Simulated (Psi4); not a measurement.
CH6CdSi, singlet, at a GFN2-xTB geometry (such geometries of metal compounds can be far from the true shape) (core potentials on Cd).

The Psi4 input:
```
memory 2 GB

molecule mol {
0 1
  Cd    0.195691    0.375271   -0.111048
  C    -0.904794    1.666740   -1.575890
  H    -1.860231    1.937162   -1.110099
  H    -1.127997    1.027244   -2.439506
  H    -0.452949    2.580815   -1.951625
  Si   -0.010469   -1.876946    1.146443
  H     0.040961   -3.039950    0.223819
  H    -1.346294   -1.993478    1.789707
  H     0.928694   -2.247995    2.223159
}

set basis def2-svpd
set reference rks

energy('cam-b3lyp')
print_variables()
```

Problem. Predict the number of basis functions from CAM-B3LYP/def2-SVPD (Psi4 1.11).

Solution. 126

Problem. What is the computed total energy (CAM-B3LYP/def2-SVPD)?

Solution. -498.724746 Ha
